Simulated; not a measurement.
Computed with an electronic-structure code on PBE0-D4/def2-TZVP structures; ΔE is electronic, products minus reactants. CCSD(T)/CBS is the MP2 limit (def2-TZVPP, def2-QZVPP) plus CCSD(T) − MP2 in def2-TZVPP, frozen cores. This one scheme is used for every species. DFT in def2-TZVPP. B3LYP here is the variant with VWN-RPA as its local correlation; programs differ in this. Each species was taken in one conformer, which may not be the lowest.

Consider the ligand exchange at the Si–C bond: `O[SiH2]C=S` + `N[SiH3]` → `O[SiH2]N[SiH3]` + `C=S`.

Question: Is it downhill or uphill in electronic energy at CCSD(T)/CBS, and by how much? (Estimate.)

Answer: The calculation gave: Downhill: ΔE = -15.9 kcal/mol.

Question: What do these levels give: PBE-D4, r2SCAN-D4, B3LYP-D4, B2PLYP, r2SCAN, B3LYP, HF/def2-TZVPP, MP2/def2-TZVPP, CCSD/def2-TZVPP, HF/def2-QZVPP, SCS-MP2/def2-QZVPP, MP2/CBS(def2)? (Estimate.)

Answer: The calculation gave: PBE-D4 -12.8, r2SCAN-D4 -14.4, B3LYP-D4 -15.4, B2PLYP -15.8, r2SCAN -14.3, B3LYP -15.2, HF/def2-TZVPP -18.7, MP2/def2-TZVPP -16.4, CCSD/def2-TZVPP -17.0, HF/def2-QZVPP -18.9, SCS-MP2/def2-QZVPP -16.8, MP2/CBS(def2) -15.9 kcal/mol.

Largest T1 diagnostic among the species: 0.016.

In def2-TZVPP, CCSD(T) changes the Hartree–Fock value by +2.3 kcal/mol (the triples alone add +0.6 kcal/mol) and MP2 changes it by +2.3 kcal/mol. From PBE to PBE0 (25 % exact exchange), in def2-TZVPP and without D4, ΔE moves by −1.3 kcal/mol.

Wall times of runs on species here (4 to 11 atoms): PBE-D4/def2-TZVPP single point (4 runs), 0.65 to 3.7 s each; r2SCAN-D4/def2-TZVPP single point (4 runs), 1.2 to 7.5 s each; PBE0-D4/def2-TZVP relaxation (4 runs), 3.9 to 33 s each; CCSD(T)/def2-TZVPP single point (4 runs), 1.8 to 85 s each. They ran on 2 to 4 threads of Arm Neoverse V1 or Arm Neoverse V2. The hosts were shared, and the program was a development build.
